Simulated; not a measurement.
## Abstraction of Cl: C2H6ClGa + GeH2(CH3) → C2H6Ga + GeH2(CH3)Cl

Gas-phase species: C2H6ClGa `C[CH2][GaH][Cl]`, singlet; GeH2(CH3), doublet; C2H6Ga `C[CH2][GaH]`, doublet; GeH2(CH3)Cl, singlet. A radical takes Cl: the energy is the difference in strength between the Ga–Cl bond broken and the Ge–Cl bond made.

Shapes, held fixed at every level: PBE0-D4/def2-TZVP. Flexible molecules stand in one conformer, not always the lowest. Programs: an electronic-structure code. The zero-point and thermal change to 298 K, harmonic and unscaled (PBE0-D4/def2-TZVP), is -0.1 kJ/mol.

```
               level                    kind  ΔH(298 K) (kJ/mol)  less CCSD(T)/def2-TZVPP
         HF/def2-SVP            Hartree–Fock               +44.9                     +6.4
       HF/def2-TZVPP            Hartree–Fock               +37.9                     -0.6
r2SCAN-D4/def2-TZVPP                meta-GGA               +38.9                     +0.4
  PBE0-D4/def2-TZVPP           global hybrid               +35.7                     -2.8
  wB97M-V/def2-TZVPP  range-separated hybrid               +36.2                     -2.3
     CCSD/def2-TZVPP   coupled cluster or CI               +38.9                     +0.4
  CCSD(T)/def2-TZVPP   coupled cluster or CI               +38.5                      0.0
```

The highest level, CCSD(T)/def2-TZVPP, gives ΔH(298 K) = +38.5 kJ/mol; the levels span +35.7 to +44.9. The column of differences is taken from that level and isn't an error. No measured value is set beside it here. Open shells run unrestricted. Relativity is left out for Ga, Ge. Outer-core shells of Ga, Ge are correlated, in sets that cover them unevenly.

Time and hardware: 24 timed runs behind this (inputs of 7 to 10 atoms) needed 1.6 s to 3.9 min of wall time each (median 5.8 s), on 2 to 4 threads of Intel Xeon Platinum 8581C (where recorded). Among them: PBE0-D4/def2-TZVPP single point (4 runs), 1.6 to 3.5 s each; PBE0-D4/def2-TZVP vibrational analysis (4 runs), 48 s to 1.8 min each. Each time covers all that its run computed. Some hosts were shared with other jobs. The program was a development build.
